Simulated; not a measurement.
Reactions of BFH₃NSi, SMILES `FB1N[SiH2]1`.

Program: an electronic-structure code. Geometries: PBE0-D4/def2-TZVP. ΔE: electronic, gas phase. CCSD(T)/CBS adds triple-zeta CCSD(T) − MP2 to the extrapolated MP2 energy (def2 sets, frozen cores). This one scheme is used for every species, atoms too. Open shells (•) are unrestricted, without spin–orbit coupling. Spin–orbit coupling would lower the free atoms: a little for B, F, Si. Each species was taken in one conformer, which may not be the lowest.

(1) Order these by ΔE at CCSD(T)/CBS, lowest first. (Estimate.)
A. `FB1N[SiH2]1` + H₂O → `OB1N[SiH2]1` + H–F
B. `FB1N[SiH2]1` + H₂S → `SB1N[SiH2]1` + H–F
C. `FB1N[SiH2]1` + CH₄ → `CB1N[SiH2]1` + H–F
D. `FB1N[SiH2]1` + `O[SiH3]` → `[SiH3]OB1N[SiH2]1` + H–F
E. `FB1N[SiH2]1` + HCl → `ClB1N[SiH2]1` + H–F
F. `FB1N[SiH2]1` → B• + F• + 3 H• + N• + Si•

Largest T1 diagnostic: 0.014, for `SB1N[SiH2]1`.

## Answers

(1) D (+0.5 kJ/mol), A (+16.2 kJ/mol), E (+32.0 kJ/mol), B (+46.2 kJ/mol), C (+109.6 kJ/mol), F (+2566.8 kJ/mol).

Wall times of runs on species here: PBE0-D4/def2-TZVP vibrational analysis (11 runs), 0.8 s to 2 min each. They ran on 2 threads of various AMD EPYC, Arm Neoverse and Intel Xeon processors (where recorded). Some shared hosts; development build.
